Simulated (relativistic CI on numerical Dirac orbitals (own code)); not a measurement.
Radial Dirac CI calculation of Fl⁶²⁺.

Command:

```sh
python run_levels.py task.json out
```

Input:

```
atom Fl  Z=114  charge=62  electrons=52
nucleus A=290  rms_radius_fm=6.7139
hamiltonian dirac-coulomb  breit=on  qed=on  c_scale=1
orbitals kli  potential=per-configuration
slater_scale 1
correlation none
mixing on
grid step=0.04 r_max=2.4
scf mixing=0.9 start=green max_iterations=150 tolerance=2e-08 node_fill=0.05
configurations
  [Kr] 4d10 4f6
end
```

Output:

```
SCF 1: [Kr] 4d10 4f6
 iter      energy (Ha)   residual   last orbital (Ha)
    1    -46188.980398   1.02e+01   -255.80701
    2    -46795.905852   7.63e-01   -147.49879
    3    -46801.388704   8.64e-02   -149.36702
    4    -46801.415678   4.11e-03   -148.37118
    5    -46801.416049   1.15e-04   -148.41259
    6    -46801.416055   5.71e-06   -148.41393
    7    -46801.416054   2.50e-08   -148.41387
    8    -46801.416054   4.36e-10   -148.41387
orbital energies (Ha): 3d5/2 -354.8035  4s -227.9739  4p1/2 -219.4901  4p3/2 -185.4091  4d3/2 -172.1654  4d5/2 -166.4353  4f5/2 -150.2517  4f7/2 -148.4139
configuration averages (Ha): Dirac-Coulomb, Breit, QED
  4f6                         -46801.416054   83.314654   60.238149
levels: no., configuration, term, J, E (cm-1), weight
   1 4f6                    3P   0                0.0  0.48
   2 4f6                    5D   1           330425.3  0.55
   3 4f6                    3K   6           413297.7  0.21
   4 4f6                    5D   2           423445.0  0.20
   5 4f6                    3F   3           455835.3  0.19
   6 4f6                    3G   4           481644.2  0.17
   7 4f6                    3H   5           484715.3  0.19
   8 4f6                    7F   0           692169.1  0.52
   9 4f6                    5D   2           699229.4  0.35
  10 4f6                    5G   6           735846.7  0.28
  11 4f6                    7F   3           747404.3  0.34
  12 4f6                    3K   7           765827.3  0.30
  13 4f6                    7F   1           773417.5  0.23
  14 4f6                    7F   4           774190.3  0.27
lowest total energy -46664.462336 Ha
end: converged
```

Against the reference input this run has: grid step 0.04, nuclear radius 6.7139 fm, SCF mixing 0.9. The reference run ends at -46686.960987 Ha with Breit and QED terms. With a changed speed of light or nuclear radius the levels are not those of the real ion, and the QED model is not rescaled.
